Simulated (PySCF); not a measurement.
C₅H₁₆BN (SMILES CBC.CN(C)C), singlet, at a GFN2-xTB geometry; CASSCF(10,9)/STO-3G (PySCF).

Here is a job for PySCF.
```python
from pyscf import gto, scf, mcscf
import numpy

mol = gto.M(
    atom='''
B     0.39806779    0.96194009    0.30503974
H     1.51366231    1.18838979   -0.06308183
C     0.28872640    0.90631198    1.92631091
H     0.36584150    1.92057234    2.31328801
H     1.08462072    0.33981125    2.40932564
H    -0.66066939    0.51645194    2.29560194
C    -0.68422589    2.00981140   -0.30624358
H    -0.37559475    3.02020734   -0.04437438
H    -1.68682300    1.88468597    0.10230767
H    -0.77086111    1.99794940   -1.39352620
C     0.43311904   -0.59781461   -1.75037581
N     0.09137220   -0.58329979   -0.33009284
C    -1.31104277   -0.95703003   -0.17506587
C     0.92620441   -1.56629924    0.35569441
H     0.25094233   -1.58515519   -2.18569205
H     1.48184636   -0.33929080   -1.87367122
H    -0.16373079    0.13979721   -2.27923468
H    -1.58723596   -0.90344244    0.87474071
H    -1.48695639   -1.97354484   -0.54041098
H    -1.93680800   -0.26588490   -0.73261372
H     0.82950317   -2.55214302   -0.10975704
H     1.96517079   -1.24839158    0.31237638
H     0.63046083   -1.63649145    1.39825244
''',
    basis='sto-3g',
    verbose=4,
)

mf = scf.RHF(mol)
mf.kernel()
mc = mcscf.CASSCF(mf, 9, 10)
mc.fix_spin_(ss=0.0)
mc.kernel()
occ = numpy.linalg.eigvalsh(mc.fcisolver.make_rdm1(mc.ci, mc.ncas, mc.nelecas))[::-1]
ss = mc.fcisolver.spin_square(mc.ci, mc.ncas, mc.nelecas)[0]
print('natural occupations', occ.round(4), ' <S^2>', round(ss, 4))
```

It wrote (shortened):

```
PySCF version 2.14.0

[INPUT] verbose = 4
[INPUT] num. atoms = 23
[INPUT] num. electrons = 58
[INPUT] charge = 0
[INPUT] spin (= nelec alpha-beta = 2S) = 0
[INPUT] symmetry False subgroup None
[INPUT] Mole.unit = angstrom
[INPUT] Symbol           X                Y                Z      unit          X                Y                Z       unit  Magmom
[...]
nuclear repulsion = 345.262643028406
number of shells = 37
number of NR pGTOs = 153
number of NR cGTOs = 51
basis = sto-3g
ecp = {}

******** <class 'pyscf.scf.hf.RHF'> ********
method = RHF
initial guess = minao
damping factor = 0
level_shift factor = 0
DIIS = <class 'pyscf.scf.diis.CDIIS'>
diis_start_cycle = 1
diis_space = 8
diis_damp = 0
SCF conv_tol = 1e-09
SCF conv_tol_grad = None
SCF max_cycles = 50
direct_scf = True
direct_scf_tol = 1e-13
Set gradient conv threshold to 3.16228e-05
Initial guess from minao.
init E= -275.649207170565
[...]
cycle= 1 E= -274.432048005797  delta_E= 1.22  |g|= 0.392  |ddm|= 5.28
[...]
cycle= 2 E= -274.491237919081  delta_E= -0.0592  |g|= 0.0964  |ddm|= 0.665
[...]
cycle= 3 E= -274.494771019233  delta_E= -0.00353  |g|= 0.0273  |ddm|= 0.163
[...]
cycle= 4 E= -274.495086586759  delta_E= -0.000316  |g|= 0.00514  |ddm|= 0.0528
[...]
cycle= 5 E= -274.495096781558  delta_E= -1.02e-05  |g|= 0.0013  |ddm|= 0.0078
[...]
cycle= 6 E= -274.495097856549  delta_E= -1.07e-06  |g|= 0.000265  |ddm|= 0.00305
[...]
cycle= 7 E= -274.495097899361  delta_E= -4.28e-08  |g|= 4.47e-05  |ddm|= 0.000638
[...]
cycle= 8 E= -274.495097900612  delta_E= -1.25e-09  |g|= 5.6e-06  |ddm|= 0.000113
[...]
cycle= 9 E= -274.495097900632  delta_E= -2e-11  |g|= 8.76e-07  |ddm|= 1.43e-05
[...]
Extra cycle  E= -274.495097900631  delta_E= 6.82e-13  |g|= 2.79e-07  |ddm|= 1.81e-06
converged SCF energy = -274.495097900631

******** <class 'pyscf.mcscf.mc1step.CASSCF'> ********
CAS (5e+5e, 9o), ncore = 24, nvir = 18
max_cycle_macro = 50
max_cycle_micro = 4
conv_tol = 1e-07
conv_tol_grad = None
orbital rotation max_stepsize = 0.02
orbital rotation threshold for CI restart = 0.01
augmented hessian ah_max_cycle = 30
augmented hessian ah_conv_tol = 1e-12
augmented hessian ah_linear dependence = 1e-14
augmented hessian ah_level shift = 1e-08
augmented hessian ah_start_tol = 2.5
augmented hessian ah_start_cycle = 3
augmented hessian ah_grad_trust_region = 3
kf_trust_region = 3
kf_interval = 4
ci_response_space = 4
ci_grad_trust_region = 3
with_dep4 0
natorb = False
canonicalization = True
sorting_mo_energy = False
[...]
CASCI E = -274.496830302635  S^2 = 0.0000000
[...]
               |grad[o]|=0.000272  |grad[c]|=0.00047  |ddm|=3.69e-05  |maxRot[o]|=0.0119
macro iter  41 (  7 JK    2 micro), CASSCF E = -274.576820028888  dE = -4.11262778e-06  S^2 = 0.0000000
               |grad[o]|=0.000161  |grad[c]|=0.000519  |ddm|=0.00016  |maxRot[o]|=0.0204
macro iter  42 (  7 JK    2 micro), CASSCF E = -274.576823558024  dE = -3.52913594e-06  S^2 = 0.0000000
               |grad[o]|=0.00017  |grad[c]|=0.000697  |ddm|=0.000135  |maxRot[o]|=0.0269
macro iter  43 (  4 JK    1 micro), CASSCF E = -274.576824223375  dE = -6.65350967e-07  S^2 = 0.0000000
               |grad[o]|=0.00014  |grad[c]|=0.000637  |ddm|=9.06e-05  |maxRot[o]|=0.0109
macro iter  44 ( 11 JK    3 micro), CASSCF E = -274.576817570287  dE =  6.65308789e-06  S^2 = 0.0000000
               |grad[o]|=0.000592  |grad[c]|=0.00254  |ddm|=0.000712  |maxRot[o]|=0.0455
macro iter  45 ( 17 JK    4 micro), CASSCF E = -274.576821629062  dE = -4.05877483e-06  S^2 = 0.0000000
               |grad[o]|=0.00083  |grad[c]|=0.00134  |ddm|=0.000104  |maxRot[o]|=0.0182
macro iter  46 (  6 JK    1 micro), CASSCF E = -274.576824311947  dE = -2.68288534e-06  S^2 = 0.0000000
               |grad[o]|=0.000153  |grad[c]|=0.00155  |ddm|=0.000128  |maxRot[o]|=0.0235
macro iter  47 (  4 JK    1 micro), CASSCF E = -274.576824647466  dE = -3.35519246e-07  S^2 = 0.0000000
               |grad[o]|=0.000162  |grad[c]|=0.000425  |ddm|=6.31e-05  |maxRot[o]|=0.0076
macro iter  48 ( 12 JK    3 micro), CASSCF E = -274.576817314686  dE =  7.33278017e-06  S^2 = 0.0000000
               |grad[o]|=0.000386  |grad[c]|=0.00301  |ddm|=0.000856  |maxRot[o]|=0.0484
macro iter  49 ( 21 JK    4 micro), CASSCF E = -274.576818427796  dE = -1.11310965e-06  S^2 = 0.0000000
               |grad[o]|=0.00118  |grad[c]|=0.00109  |ddm|=0.00013  |maxRot[o]|=0.0098
macro iter  50 (  6 JK    1 micro), CASSCF E = -274.576823239496  dE = -4.81170042e-06  S^2 = 0.0000000
               |grad[o]|=0.000107  |grad[c]|=0.00215  |ddm|=0.000224  |maxRot[o]|=0.0373
1-step CASSCF not converged,  50 macro (519 JK 122 micro) steps
CASSCF canonicalization
Density matrix diagonal elements [1.98260666 1.99743436 1.98229244 1.97650872 1.9785623  0.01581023
 0.02083843 0.02314208 0.02280479]
CASSCF energy = -274.576823239496
CASCI E = -274.576823239496  E(CI) = -26.3856038593893  S^2 = 0.0000000
natural occupations [1.9995 1.9869 1.9797 1.976  1.9758 0.0232 0.0231 0.0214 0.0144]  <S^2> 0.0
```

Convergence was not reached.
